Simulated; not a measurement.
Results at the PBE0-D4/def2-TZVP geometry: LUMO energy (ωB97M-V/def2-TZVPP) 1.94 eV; LUMO energy (PBE/def2-TZVPP) -0.57 eV; HOMO energy (PBE/def2-TZVPP) -5.74 eV.

Each molecule was computed in one conformer, which needn't be the lowest.

**Question.** Which molecule gave them?
A. `C=C([SeH])CN`
B. `O=CC(F)S`
C. `OB1OC1Cl`
D. `CC[AsH]N`

**Answer.** D. The others give `C=C([SeH])CN`: 1.90, -0.98, -5.06; `O=CC(F)S`: 0.66, -2.91, -6.45; `OB1OC1Cl`: 1.55, -0.84, -6.50.

Wall-clock times of runs on species here: PBE0-D4/def2-TZVP vibrational analysis (2 runs), 46 s to 2.3 min each. They ran on 2 to 4 threads of Arm Neoverse V1 (where recorded). Some shared hosts; development build.
